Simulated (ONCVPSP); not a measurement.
# plutonium: excitation energies, all-electron against ONCV

ONCVPSP 4.0.1 input, shortened (lines: element, Z, core and valence counts, functional; n l f; lmax; l rc ep ncon nbas qcut; lloc lpopt rc5 dvloc0; l nproj debl; icmod fcfact rcfact), PBE, scalar-relativistic:

```
  Pu 94.00   13    3        4      upf
    1    0    2.00
    2    0    2.00
    2    1    6.00
    3    0    2.00
    3    1    6.00
    3    2   10.00
    4    0    2.00
    4    1    6.00
    4    2   10.00
    4    3   14.00
    5    0    2.00
    5    1    6.00
    5    2   10.00
    5    3    6.00
    6    0    2.00
    6    1    6.00
    3
    0    1.50    0.00    4    8    3.80
    1    1.95    0.00    3    6    4.80
    2    1.80    0.12    4    7    4.70
    3    1.50    0.00    4    9   11.80
    3    5    1.50    0.00
    0    2    1.80
    1    2    1.40
    2    3    1.40
    3    0    2.70
    1    0.60    0.00
```

In the s channel the program set the typed energies aside and used -2.294, 0.250 Ha. In the d channel the program set the typed energies aside and used 0.050, 1.450, 2.850 Ha.

Energies are relative to the spin-unpolarised reference configuration 5f6 6s2 6p6; without spin polarisation the order of configurations can differ from experiment.

```
valence configuration  charge  ΔE all-electron (eV)  error AE − PS (meV)
          5f5 6s2 6p6      +3                21.663                  +12
      5f6 6s2 6p6 7p1      +1                -7.815                 +5.4
```

(1) What are ΔE and the potential's error for 5f6 6s2 6p6 7s1?

(2) What are ΔE and the potential's error for 5f6 6s2 6p6 7s2?

Note: ghosts flagged at negative energy: s at -154.1 eV, p at -42.8 eV, d at -105.2 eV (a further GHOST(-) flag falls on a real empty level of the atom); GHOST(+) flagged for d at 242.4 eV. A true bound ghost makes a file unfit for plane-wave use.

Answers

(1) ΔE = -11.720 eV all-electron; the error (AE − PS) is +8.2 meV.

(2) ΔE = -18.049 eV all-electron; the error (AE − PS) is +12 meV.

The ONCVPSP run behind this took 6.5 s of wall time on one thread (processor not recorded).
